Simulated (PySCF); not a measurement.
**Steps of a relaxation of [Dy(C4H4)2]−**

[Dy(C4H4)2]− (singlet in the valence; each metal's 4f electrons, 9 of them, lie in its core potential, out of spins and levels; a saddle point, relaxed within its symmetry). PySCF 2.14.0, RKS r2SCAN, Dy lcecp-1-SVP with ECP55, C def2-SVP, H def2-SVP; non-relativistic Hamiltonian with scalar-relativistic core potentials where named; density fitting; no spin-orbit coupling. Origin of the start: template. Columns: position (Å) and force (eV/Å). Energies are counted from the last step; some of the 8 steps are shown. Forces carry noise of the integration grid, about 0.01 to 0.03 eV/Å.

Run from Python with OMP_NUM_THREADS=4. Where DIIS fails, smearing, a level shift and second-order steps follow.
It took 110 s on 4 threads of Arm Neoverse V2, on a shared host, from the converged density of the start.

```xyz
17
step 0  E = 0.097 eV
Dy    0.0000    0.0000    0.0000     0.00    0.00    0.00
C     0.9949    0.2666    2.3518     0.21    0.06   -0.23
C    -0.2666    0.9949    2.3518    -0.06    0.21   -0.23
C    -0.9949   -0.2666    2.3518    -0.21   -0.06   -0.23
C     0.2666   -0.9949    2.3518     0.06   -0.21   -0.23
H     2.0478    0.5487    2.4018     0.12    0.03    0.19
H    -0.5487    2.0478    2.4018    -0.03    0.12    0.19
H    -2.0478   -0.5487    2.4018    -0.12   -0.03    0.19
H     0.5487   -2.0478    2.4018     0.03   -0.12    0.19
C     0.9949   -0.2666   -2.3518     0.21   -0.06    0.23
C    -0.2666   -0.9949   -2.3518    -0.06   -0.21    0.23
C    -0.9949    0.2666   -2.3518    -0.21    0.06    0.23
C     0.2666    0.9949   -2.3518     0.06    0.21    0.23
H     2.0478   -0.5487   -2.4018     0.12   -0.03   -0.19
H    -0.5487   -2.0478   -2.4018    -0.03   -0.12   -0.19
H    -2.0478    0.5487   -2.4018    -0.12    0.03   -0.19
H     0.5487    2.0478   -2.4018     0.03    0.12   -0.19
```

```xyz
17
step 2  E = 0.012 eV
Dy    0.0000    0.0000    0.0000     0.00    0.00    0.00
C     1.0006    0.2686    2.3331     0.01    0.00    0.03
C    -0.2686    1.0006    2.3331     0.00    0.01    0.03
C    -1.0006   -0.2686    2.3331    -0.01    0.00    0.03
C     0.2686   -1.0006    2.3331     0.00   -0.01    0.03
H     2.0527    0.5512    2.4698    -0.12   -0.03    0.03
H    -0.5512    2.0527    2.4698     0.03   -0.12    0.03
H    -2.0527   -0.5512    2.4698     0.12    0.03    0.03
H     0.5512   -2.0527    2.4698    -0.03    0.12    0.03
C     1.0006   -0.2686   -2.3331     0.01    0.00   -0.03
C    -0.2686   -1.0006   -2.3331     0.00   -0.01   -0.03
C    -1.0006    0.2686   -2.3331    -0.01    0.00   -0.03
C     0.2686    1.0006   -2.3331     0.00    0.01   -0.03
H     2.0527   -0.5512   -2.4698    -0.12    0.03   -0.03
H    -0.5512   -2.0527   -2.4698     0.03    0.12   -0.03
H    -2.0527    0.5512   -2.4698     0.12   -0.03   -0.03
H     0.5512    2.0527   -2.4698    -0.03   -0.12   -0.03
```

```xyz
17
step 5  E = 0.000 eV
Dy    0.0000    0.0000    0.0000     0.00    0.00    0.00
C     0.9983    0.2690    2.3431     0.01    0.00    0.02
C    -0.2690    0.9983    2.3431     0.00    0.01    0.02
C    -0.9983   -0.2690    2.3431    -0.01    0.00    0.02
C     0.2690   -0.9983    2.3431     0.00   -0.01    0.02
H     2.0415    0.5502    2.5133     0.02    0.01    0.00
H    -0.5502    2.0415    2.5133    -0.01    0.02    0.00
H    -2.0415   -0.5502    2.5133    -0.02   -0.01    0.00
H     0.5502   -2.0415    2.5133     0.01   -0.02    0.00
C     0.9983   -0.2690   -2.3431     0.01    0.00   -0.02
C    -0.2690   -0.9983   -2.3431     0.00   -0.01   -0.02
C    -0.9983    0.2690   -2.3431    -0.01    0.00   -0.02
C     0.2690    0.9983   -2.3431     0.00    0.01   -0.02
H     2.0415   -0.5502   -2.5133     0.02   -0.01    0.00
H    -0.5502   -2.0415   -2.5133    -0.01   -0.02    0.00
H    -2.0415    0.5502   -2.5133    -0.02    0.01    0.00
H     0.5502    2.0415   -2.5133     0.01    0.02    0.00
```

**Question.** Where does the relaxation end?

**Answer.** It converges at step 7 in D4:
```xyz
17
step 7  E = 0
Dy    0.0000    0.0000    0.0000
C     0.9984    0.2698    2.3480
C    -0.2698    0.9984    2.3480
C    -0.9984   -0.2698    2.3480
C     0.2698   -0.9984    2.3480
H     2.0419    0.5519    2.5179
H    -0.5519    2.0419    2.5179
H    -2.0419   -0.5519    2.5179
H     0.5519   -2.0419    2.5179
C     0.9984   -0.2698   -2.3480
C    -0.2698   -0.9984   -2.3480
C    -0.9984    0.2698   -2.3480
C     0.2698    0.9984   -2.3480
H     2.0419   -0.5519   -2.5179
H    -0.5519   -2.0419   -2.5179
H    -2.0419    0.5519   -2.5179
H     0.5519    2.0419   -2.5179
```

**Question.** How did the contacts change?

**Answer.** 
```json
{"contact": "Dy1–C2 (C4H4)", "start (Å)": "2.567", "end (Å)": "2.566"}
{"contact": "Dy1–C10 (C4H4)", "start (Å)": "2.567", "end (Å)": "2.566"}
```


An lcecp potential fixes the number of 4f electrons, so in runs with it no electron can move into or out of that shell.
